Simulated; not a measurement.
Results of a calculation; reference values are marked as such.
These are the eigenvalues of the occupied orbitals of an atom or ion with whole-number occupations (eV). Code: a radial shooting solver on a logarithmic mesh with Libxc functionals. Model: scalar-relativistic Kohn-Sham, PBE, spin-polarised, spherical densities, finite nucleus; Fermi nuclear charge, rms radius of each element as measured or else 0.836 A^(1/3) + 0.57 fm.

orbital  eigenvalue
1s up     -108921.7
1s down   -108919.9
2s up     -21684.64
2s down   -21683.63
2p up     -18529.60
2p down   -18528.24
3s up     -6833.899
3s down   -6832.604
3p up     -5946.164
3p down   -5944.759
3d up     -5145.418
3d down   -5144.077
4s up     -2938.435
4s down   -2934.477
4p up     -2621.606
4p down   -2617.574
4d up     -2307.128
4d down   -2303.197
5s up     -1607.955

Which element is it, and in what charge state? The configuration may be excited. Open shells, if any, are filled with parallel spins first.

Answer. Z = 89, actinium, charge +43: Ac43+ in [Ar] 3d10 4s2 4p5 4d10 5s1. The list shows which subshells hold electrons but not how many an open one holds; the 1s level, -4002.8 hartree, gives Z - s = 89.5 by -(Z - s)^2/2, which with screening and relativity narrows Z to a few neighbours, and the depths of the outer levels then fix element, charge and occupations together.

Time and hardware: the calculation behind this took 0.19 s of wall time on one thread (processor not recorded).
